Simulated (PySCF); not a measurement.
Es⁺: excitation energy

Es⁺ [Rn] 5f11 7s1 (high-spin determinant) → Es⁺ [Rn] 5f10 7s2 (high-spin determinant), as a difference of total energies. Computed with PySCF 2.14 in cc-pVDZ-X2C (9s8p6d4f1g, 100 functions), with scalar relativity by spin-free X2C-1e. Correlated levels: valence: [Xe] 4f14 5d10 frozen. The calculations carry no spin-orbit coupling.

```tsv
method	excitation energy (eV)
UHF	0.531
MP2 (valence)	2.378
SCS-MP2 (valence)	2.174
CCSD (valence)	1.726
CCSD(T) (valence)	1.787
```

Question: How much does correlation contribute at CCSD(T) (valence)?

Answer: 1.787 − (0.531) = 1.256 eV, measured against UHF.

A first-order spin-orbit estimate (lowest level to lowest level, LS coupling) adds -0.100 eV.

One determinant can mix LS terms or lose the atom's symmetry, so its energy needn't be that of a pure term.
